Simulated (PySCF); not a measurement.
ThH4 (singlet). Level of theory: PySCF, PBE0, basis Th Stuttgart RSC 1997 with ECP60, H def2-TZVP (scalar-relativistic core potentials, no spin–orbit coupling, density fitting).

Harmonic bands of its minimum:

```json
{"ω (cm⁻¹)": "477", "IR (km/mol, summed over degenerate members)": "755", "degeneracy": "3"}
{"ω (cm⁻¹)": "607", "IR (km/mol, summed over degenerate members)": "0.0", "degeneracy": "2"}
{"ω (cm⁻¹)": "1485", "IR (km/mol, summed over degenerate members)": "2526", "degeneracy": "3"}
{"ω (cm⁻¹)": "1568", "IR (km/mol, summed over degenerate members)": "0.0", "degeneracy": "1"}
```

Q: The central atom is Th. Infer the point group and assign the bands.

A: Td. The modes span 2t2 + e + a1: 477 t2, 607 e, 1485 t2, 1568 a1. The computed geometry has Th–H 2.061 Å (×4); H–Th–H 109.5° (×6).

Stability towards spin polarisation was not tested. This need not be the most stable arrangement of these atoms. Spin–orbit coupling, left out here, can matter for elements this heavy.

Timing: the PySCF run behind this (5 atoms in its input) took 25 s of wall time on 4 threads of Arm Neoverse V1. The host was shared with other jobs.
